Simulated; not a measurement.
Species: Hs+. Configuration: [Rn] 5f14 6d5 7s2.

Calculated with a radial shooting solver on a logarithmic mesh with Libxc functionals: Dirac Kohn-Sham, HCTH/407, spin-unpolarised, spherical densities, finite nucleus; open shells fill j = l - 1/2 first; Fermi nuclear charge, rms radius 5.97 fm (estimated from 0.836 A^(1/3) + 0.57 fm).

Energy parts (eV):
total: -1166830.17
kinetic: 1601391.52
electron-nucleus: -3170969.59
Hartree: 421039.03
exchange-correlation: -18291.12

Orbitals (lengths in bohr, moments of r in powers of bohr; <r^-3> diverges for s and p1/2; r(max) is where P^2 peaks):
orbital,occ.,eigenvalue (eV),r(max),<r^2>,<r^-3>,small-component weight
1s1/2,2,-173438.6,0.005814,0.0001603,-,1.87e-01
2s1/2,2,-34642.54,0.03716,0.002290,-,4.58e-02
2p1/2,2,-33701.17,0.02481,0.001498,-,4.64e-02
2p3/2,4,-24872.32,0.03611,0.002646,64360,3.60e-02
3s1/2,2,-9190.425,0.1064,0.01503,-,1.61e-02
3p1/2,2,-8734.121,0.09708,0.01319,-,1.61e-02
3p3/2,4,-6616.710,0.1191,0.01916,17190,1.30e-02
3d3/2,4,-5898.751,0.09025,0.01407,3110,1.29e-02
3d5/2,6,-5519.800,0.09575,0.01560,2136,1.23e-02
4s1/2,2,-2571.732,0.2355,0.06777,-,6.19e-03
4p1/2,2,-2351.244,0.2299,0.06600,-,6.12e-03
4p3/2,4,-1756.329,0.2705,0.09045,4950,4.92e-03
4d3/2,4,-1410.985,0.2565,0.08642,870.4,4.70e-03
4d5/2,6,-1311.060,0.2672,0.09352,577.3,4.44e-03
4f5/2,6,-856.1329,0.2195,0.08125,155.1,4.09e-03
4f7/2,8,-827.1560,0.2241,0.08440,141.5,3.99e-03
5s1/2,2,-644.5302,0.4717,0.2664,-,2.29e-03
5p1/2,2,-548.1166,0.4773,0.2783,-,2.18e-03
5p3/2,4,-382.8440,0.5553,0.3801,1366,1.70e-03
5d3/2,4,-241.9517,0.5778,0.4380,213.3,1.46e-03
5d5/2,6,-218.0528,0.6006,0.4761,138.3,1.36e-03
5f5/2,6,-55.2659,0.6628,0.7326,25.31,9.19e-04
5f7/2,8,-50.7251,0.6764,0.7720,22.55,8.80e-04
6s1/2,2,-113.7721,0.9546,1.175,-,6.27e-04
6p1/2,2,-81.2304,1.011,1.379,-,5.35e-04
6p3/2,4,-50.4187,1.214,2.067,235.5,3.59e-04
6d3/2,4,-15.2583,1.519,4.105,20.16,1.82e-04
6d5/2,1,-13.1119,1.616,4.774,11.98,1.56e-04
7s1/2,2,-15.5014,2.283,7.724,-,9.37e-05
7p1/2,0,-9.3398,2.703,11.84,-,5.88e-05
7p3/2,0,-6.7022,3.510,18.24,19.50,3.62e-05

The highest occupied level is 6d5/2 at -13.112 eV. The density falls to 0.001 e/bohr^3 at r = 4.30 bohr. Summed over all electrons, <r^2> = 70.81 bohr^2, which gives a Langevin (diamagnetic) susceptibility term of -56.1 x 10^-6 cm^3/mol. The electron density at the nucleus is 2.457e+07 e/bohr^3. For comparison, the ionisation energy in NIST's Atomic Spectra Database is 18.2 eV (semi-empirical). In exact Kohn-Sham theory the highest level is minus the ionisation energy, but local and semilocal functionals leave it too shallow, through self-interaction and a potential that decays too fast; potentials with the right tail come closer.

Beside tabulated values, note that spin-unpolarised runs miss the spin-polarisation part of the exchange energy of open shells.

Run time: the run behind this took 0.31 s of wall time on one thread (processor not recorded).
